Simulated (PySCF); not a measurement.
BF₂GeH₃. Atoms are numbered in the order given.

```xyz
7

B     -0.7634     0.4148    -0.6250
F     -1.8609    -0.2545    -0.9276
F     -0.6612     1.6372    -1.1149
Ge     0.7250    -0.3979     0.5866
H      0.5333     0.0977     2.0361
H      0.6612    -1.9371     0.5897
H      2.1205     0.0528     0.1121
```
Charge 0, spin multiplicity 1.

The structure is a stationary point at B3LYP-D3(BJ)/def2-SVP.

Level of theory: PySCF with PBE/def2-TZVPD.

Mulliken values depend strongly on the basis, most of all with diffuse functions as here. ESP charges are fitted to the potential on shells at 1.4 to 2.0 van der Waals radii. Atomic charges (e):

```json
[
 {"atom": "B1", "IAO": "0.50", "meta-Löwdin": "…", "ESP fit": "0.56", "Mulliken": "0.53"},
 {"atom": "F2", "IAO": "-0.28", "meta-Löwdin": "…", "ESP fit": "-0.23", "Mulliken": "-0.20"},
 {"atom": "F3", "IAO": "-0.28", "meta-Löwdin": "…", "ESP fit": "-0.23", "Mulliken": "-0.20"},
 {"atom": "Ge4", "IAO": "0.21", "meta-Löwdin": "…", "ESP fit": "-0.12", "Mulliken": "-0.33"},
 {"atom": "H5", "IAO": "-0.05", "meta-Löwdin": "…", "ESP fit": "0.01", "Mulliken": "0.05"},
 {"atom": "H6", "IAO": "-0.06", "meta-Löwdin": "…", "ESP fit": "0.01", "Mulliken": "0.08"},
 {"atom": "H7", "IAO": "-0.05", "meta-Löwdin": "…", "ESP fit": "0.01", "Mulliken": "0.07"}
]
```

Task: Fill in the missing entries. (An estimate is asked for; the answer gives what the named calculation found.)

Result: 
- B1, meta-Löwdin: 0.47
- F2, meta-Löwdin: -0.25
- F3, meta-Löwdin: -0.25
- Ge4, meta-Löwdin: 0.12
- H5, meta-Löwdin: -0.02
- H6, meta-Löwdin: -0.03
- H7, meta-Löwdin: -0.03
